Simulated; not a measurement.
Input (BHLYP/def2-TZVPD):

Input:
```yaml
crystal:
  periodic: [false, false, false]
  atoms:
    - {symbol: Hf, position_ang: [-0.00000000, -0.00000000, -0.17333918]}
    - {symbol: O, position_ang: [0.00000000, 0.00000000, 1.56005259]}
basis:
  gaussian:
    orbitals: def2-TZVPD
hamiltonian:
  xc: {name: BHLYP}
output: {forces: true}
```

Output:

```
WARN dft: RAYON_NUM_THREADS=1 ignored (pool sized by the plan → 1); use --threads N
Functional definition: BHLYP
integrals: 0.02 GiB planned
689 factors; their error is unknown
mean field: 0.20 GiB planned
mean field evaluation 1: about -3338.9594 eV, gradient 7.5e1 eV
mean field evaluation 2: about -3209.1061 eV, gradient 2.3e2 eV
mean field evaluation 4: about -3349.9695 eV, gradient 4.0e0 eV
mean field evaluation 8: about -3350.0081 eV, gradient 1.2e-1 eV
mean field evaluation 16: about -3350.0400 eV, gradient 2.2e-5 eV
mean field -3350.04001731 eV, -123.1116998976 hartree, gradient 2.1e-5 eV, S^2 0.000000; 0 other end points of the search recorded, 0 dependent functions left out
the calculation of the forces begins
reference -3350.04013580 eV, -123.1117042518 hartree; 10, 10 occupied and 73, 73 virtual orbitals, 689 factors
Total energy: -3350.04013580 eV, -123.1117042518 hartree
Atom 0 at    -0.000000    -0.000000    -0.173339 Å, force    -0.000000     0.000000     0.783794 eV/Å
Atom 1 at     0.000000     0.000000     1.560053 Å, force     0.000000    -0.000000    -0.783794 eV/Å
Dipole moment:     0.000000    -0.000000    -0.819346 e Å
```
